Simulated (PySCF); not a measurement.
Spectrum to structure. Theory: TDDFT CAM-B3LYP/def2-SVPD, vertical, gas phase, core orbitals frozen in the response (PySCF 2.14.0, density-fitted response routines). Geometries: PBE0-D3(BJ)/def2-SVP, one conformer each.

```tsv
state	E (eV)	λ (nm)	f
S1	6.08	203.8	0.016
S2	6.60	187.9	0.016
S3	6.81	182.0	0.018
S4	6.99	177.3	0.033
S5	7.23	171.4	0.021
S6	7.29	170.0	0.024
S7	7.58	163.6	0.043
S8	8.08	153.5	0.0028
S9	8.18	151.7	0.014
S10	8.29	149.6	0.0092
```

Triplets computed (Tamm–Dancoff): 5.88, 6.34, 6.65, 6.78 eV.

Question: Which candidate is it? All have the formula C4H11NSi.
A. `CCC/C=N/[SiH3]`
B. `CN([SiH3])C1CC1`
C. `[SiH3]N1CCCC1`

Answer: B. Its S1, at 6.08 eV, is the highest among the candidates; the nearest of the others has S1 at 5.60 eV. S1 is HOMO→LUMO (63%), HOMO→LUMO+1 (28%). Löwdin shares by element: HOMO nitrogen 51%, carbon 16% or more, silicon 8% (atoms not listed hold the other 26%); LUMO silicon 32%, carbon 12% or more, hydrogen 11% or more (atoms not listed hold the other 44%). At the same level the other candidates give, for their lowest levels:
- `[SiH3]N1CCCC1`: 5.60 eV (f 0.009); 6.38 eV (f 0.021); 6.49 eV (f 0.015); 6.65 eV (f 0.015); 6.77 eV (f 0.037); T1 5.45 eV; HOMO -7.49, LUMO 1.20 eV
- `CCC/C=N/[SiH3]`: 4.38 eV (f 0.000); 6.61 eV (f 0.020); 7.42 eV (f 0.060); 7.46 eV (f 0.243); 7.52 eV (f 0.147); T1 3.80 eV; HOMO -8.43, LUMO 0.49 eV

Shape of the structure used: `[CH3:1][N:2]([SiH3:3])[CH:4]1[CH2:5][CH2:6]1`: C1–N2–C4–C5 -74°.

Timing: 3 timed runs behind this (TDDFT CAM-B3LYP/def2-SVPD; inputs of 17 atoms) took 53 to 80 s of wall time each, on one thread (processor not recorded).
